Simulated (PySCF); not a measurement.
Species: C₃H₁₀NOSi₂ (doublet state).
Cartesian coordinates in Å at the GFN2-xTB level; atoms count from 1:
```
atom  x, y, z in Å
C1    -2.7182    0.0026    0.8753
C2    -1.8109   -0.4324   -0.2711
C3    -0.7145   -1.3595    0.0968
Si4    0.4534   -0.0788   -0.5713
N5     1.5183    0.8319    0.4250
Si6    3.2110    0.5647    0.6545
O7    -1.0280    0.6620   -0.7586
H8    -2.1105    0.3898    1.6892
H9    -3.3906    0.7843    0.5320
H10   -3.2978   -0.8461    1.2288
H11   -2.4321   -0.8095   -1.0969
H12   -0.8376   -2.3444    0.5050
H13    1.1078   -0.3718   -1.8394
H14    1.0788    1.5158    1.0188
H15    3.8897    0.7359   -0.6303
H16    3.6367    1.5642    1.6342
H17    3.4377   -0.7967    1.1475
```

The hyperfine couplings belong to this conformer and change with its torsions.

The species is `C[C@@H]1[CH][Si@H](N[SiH3])O1` [radical].

The calculation used UKS B3LYP, pcH-1 on C H N O Si, non-relativistic, mean-field spin-orbit, GIAO in PySCF. The structure is a single GFN2-xTB conformer in the gas phase; no vibrational or solvent corrections. Couplings are sensitive to structure, and on GFN2-xTB geometries they can be far from those on DFT ones. The SCF solution wasn't tested for stability.

Task: The isotropic 13C couplings are +83.8, +53.7, -30.3 MHz. Assign them to C1; C2; C3.

Result: 
```json
{"site": "C1", "a_iso (MHz)": "+53.7", "ρ(0) (bohr⁻³)": "+0.0478", "position": "2 bonds from C3", "distance from C3 (Å)": "2.54", "spin population": "+0.03", "largest |T| (MHz)": "8.3"}
{"site": "C2", "a_iso (MHz)": "-30.3", "ρ(0) (bohr⁻³)": "-0.0270", "position": "1 bond from C3", "distance from C3 (Å)": "1.48", "spin population": "-0.07", "largest |T| (MHz)": "2.5"}
{"site": "C3", "a_iso (MHz)": "+83.8", "ρ(0) (bohr⁻³)": "+0.0746", "position": "largest spin population", "distance from C3 (Å)": "0.00", "spin population": "+1.01", "largest |T| (MHz)": "150.1"}
```

ρ(0) is the spin density at the nucleus and T the dipolar tensor; a_iso includes a spin–orbit part; entries for several nuclei are means. The Mulliken spin populations are largest on C3 (+1.01) and C2 (-0.07). No atom but C3 exceeds +0.15. The positive populations add up to 1.11 and the negative ones to -0.11, together 2S = 1. The angles at C3 add up to 359.8°, so it is planar; its axial dipolar tensor and the negative coupling of its proton fit spin in a p orbital normal to that plane.

The spin density at the nucleus, in bohr⁻³, is negative for Si4 (-0.0453), C2 (-0.0270) and H12 (-0.0130), for instance. A restricted open-shell determinant has no negative spin density anywhere; here it arises because α and β orbitals differ (spin polarisation).

Means are taken over nuclei equivalent by connectivity, which assumes that they swap fast. The three 1H nuclei of mean +1.1 MHz run from -3.1 to 9.2 MHz in the frozen geometry.

Time and hardware: the PySCF run behind this (17 atoms in its input) took 2 min of wall time on one thread of Arm Neoverse V1, with a peak memory of 0.99 GiB. The host was shared with other jobs, which can slow a run.
